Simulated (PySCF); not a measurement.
C₂H₇AlO (SMILES [CH3][Al]([CH3])[OH]), singlet, at a GFN2-xTB geometry (such geometries of metal compounds can be far from the true shape). Base run: PySCF with R2SCAN/STO-3G.

Here is a job for PySCF.
```python
from pyscf import gto, scf, dft

mol = gto.Mole()
mol.atom = '''
    Al    0.043679   -0.010718    0.029488
    C    -1.447521   -1.341956    0.047402
    H    -1.118745   -2.314560   -0.328485
    H    -2.301928   -1.034421   -0.557003
    H    -1.813852   -1.515963    1.062702
    C     0.014488    1.693605   -1.014839
    H     0.858129    1.750486   -1.707909
    H     0.099546    2.564659   -0.359573
    H    -0.896184    1.819201   -1.602035
    O     1.381678   -0.339048    0.932768
    H     2.149974   -0.527579    1.451443
'''
mol.basis = 'sto-3g'
mol.charge = 0
mol.spin = 0
mol.verbose = 4
mol.build()

mf = dft.RKS(mol)
mf.xc = 'r2scan'
mf.kernel()
```

The base run was repeated with changes; each row names its change, and settings that it needs were set with it.

```json
[
 {"change": "base", "E (Eh)": "-393.08820", "HOMO (eV)": "-1.76", "HOMO-LUMO gap (eV)": "6.79", "dipole (D)": "1.38"},
 {"change": "functional = blyp; dispersion = d3bjm", "E (Eh)": "-393.08571", "HOMO (eV)": "-1.36", "HOMO-LUMO gap (eV)": "6.08", "dipole (D)": "1.51"},
 {"change": "functional = b97-1", "E (Eh)": "?", "HOMO (eV)": "?", "HOMO-LUMO gap (eV)": "?", "dipole (D)": "?"},
 {"change": "functional = x3lyp", "E (Eh)": "?", "HOMO (eV)": "?", "HOMO-LUMO gap (eV)": "?", "dipole (D)": "?"},
 {"change": "functional = b3lyp5", "E (Eh)": "?", "HOMO (eV)": "?", "HOMO-LUMO gap (eV)": "?", "dipole (D)": "?"},
 {"change": "functional = bhandhlyp", "E (Eh)": "-393.11818", "HOMO (eV)": "-4.93", "HOMO-LUMO gap (eV)": "11.77", "dipole (D)": "1.09"},
 {"change": "functional = hf", "E (Eh)": "?", "HOMO (eV)": "?", "HOMO-LUMO gap (eV)": "?", "dipole (D)": "?"},
 {"change": "functional = camb3lyp", "E (Eh)": "-393.08397", "HOMO (eV)": "-4.66", "HOMO-LUMO gap (eV)": "11.59", "dipole (D)": "1.28"},
 {"change": "functional = wb97x", "E (Eh)": "-393.16188", "HOMO (eV)": "-5.65", "HOMO-LUMO gap (eV)": "13.74", "dipole (D)": "1.24"},
 {"change": "functional = scan", "E (Eh)": "-393.14251", "HOMO (eV)": "-1.79", "HOMO-LUMO gap (eV)": "6.75", "dipole (D)": "1.40"},
 {"change": "functional = pbe", "E (Eh)": "-392.83682", "HOMO (eV)": "-1.38", "HOMO-LUMO gap (eV)": "6.07", "dipole (D)": "1.47"},
 {"change": "functional = hse06", "E (Eh)": "-392.94114", "HOMO (eV)": "-2.78", "HOMO-LUMO gap (eV)": "8.11", "dipole (D)": "1.26"},
 {"change": "functional = pbe0; dispersion = d3zero", "E (Eh)": "-392.91683", "HOMO (eV)": "-3.18", "HOMO-LUMO gap (eV)": "8.93", "dipole (D)": "1.25"}
]
```

**Question.** What belongs in the gaps?

**Answer.** 
- functional = b97-1, E (Eh): -393.13788
- functional = b97-1, HOMO (eV): -2.90
- functional = b97-1, HOMO-LUMO gap (eV): 8.52
- functional = b97-1, dipole (D): 1.30
- functional = x3lyp, E (Eh): -393.08320
- functional = x3lyp, HOMO (eV): -3.02
- functional = x3lyp, HOMO-LUMO gap (eV): 8.55
- functional = x3lyp, dipole (D): 1.32
- functional = b3lyp5, E (Eh): -393.04846
- functional = b3lyp5, HOMO (eV): -2.86
- functional = b3lyp5, HOMO-LUMO gap (eV): 8.36
- functional = b3lyp5, dipole (D): 1.33
- functional = hf, E (Eh): -391.78272
- functional = hf, HOMO (eV): -7.48
- functional = hf, HOMO-LUMO gap (eV): 17.39
- functional = hf, dipole (D): 0.76

Totals shift with the method and basis; they matter in differences.
